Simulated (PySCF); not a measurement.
Ionisation energy of Fr⁸³⁺ by level of theory

Fr⁸³⁺ [He] 2s2 (1S) → Fr⁸⁴⁺ [He] 2s1 (2S), as a difference of total energies. Calculation: PySCF 2.14, in an even-tempered Gaussian basis (18 s from 71 bohr⁻², ratio 2.2; 8 p from 110 bohr⁻², ratio 2.4; 5 d from 320 bohr⁻², ratio 2.4; 5 f from 490 bohr⁻², ratio 2.4; 4 g from 730 bohr⁻², ratio 2.4); the spin-free X2C one-electron Hamiltonian (Gaussian nucleus). Correlated levels: nothing frozen; virtual orbitals above 40 to 60 times the deepest correlated orbital energy dropped. The calculations carry no spin-orbit coupling.

```json
{"method": "UHF", "ionisation energy (eV)": "28308.9"}
{"method": "LDA", "ionisation energy (eV)": "28294.3"}
{"method": "PBE", "ionisation energy (eV)": "28321.1"}
{"method": "PBE0", "ionisation energy (eV)": "28318.4"}
{"method": "r2SCAN", "ionisation energy (eV)": "28305.9"}
{"method": "PW91", "ionisation energy (eV)": "28322.7"}
{"method": "r2SCAN0", "ionisation energy (eV)": "28307.0"}
{"method": "MP2 (all electrons)", "ionisation energy (eV)": "28313.0"}
{"method": "SCS-MP2 (all electrons)", "ionisation energy (eV)": "28313.7"}
```

Q: How much does correlation contribute at MP2 (all electrons)?

A: 28313.0 − (28308.9) = 4.1 eV, measured against UHF.

For this ion Breit and QED terms and the two-electron picture change, all absent here, outweigh the differences among the correlated methods.

For comparison: 28260 ± 190 eV (theoretical estimate listed by NIST; NIST Atomic Spectra Database, ionization energies).
